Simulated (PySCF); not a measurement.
A species of formula CH4BrNSi has this rotational fingerprint, computed with PySCF, PBE0-D3(BJ)/def2-SVP geometry optimisation, gas phase:

```
Rotational constants : A = 6668, B = 2015, C = 1576 MHz
Dipole components    : |μa| = 0.08 D, |μb| = 1.86 D, |μc| = 0.00 D
Inertial defect      : -5.98 u·Å²
κ                    : -0.83
```

Task: Which structure is it? (One computed conformer of each.)
A. `[CH2:1]=[N:2][SiH2:3][Br:4]` with C1–N2–Si3–Br4 118°
B. `[H]/[N:1]=[CH:2]\[SiH2:3][Br:4]` with N1–C2–Si3–Br4 1°

Result: B. It is [H]/N=C\[SiH2]Br, an asymmetric top, point group Cs. The candidates at the same level (rigid rotor, commonest isotopes):

```csv
SMILES,A (MHz),B (MHz),C (MHz),μa (D),μb (D),μc (D),Δ (u·Å²),point group,rotor
C=N[SiH2]Br,10978,1571,1442,2.10,0.49,1.24,-17.25,C1,near-prolate asymmetric top
[H]/N=C\[SiH2]Br,6668,2015,1576,0.08,1.86,0.00,-5.98,Cs,asymmetric top
```

`C=N[SiH2]Br` has A 65 % too high. In the right answer the mirror of this Cs structure is the ab plane, so μc vanishes by symmetry. No structure here is proved a minimum.

Run times: of two timed runs behind this (PBE0-D3(BJ)/def2-SVP geometry optimisation; inputs of 8 atoms), the shorter took 44 s of wall time and the longer 50 s, on one thread of Arm Neoverse N1 or Intel Xeon Platinum 8175M. The hosts were shared, so the times are rough.
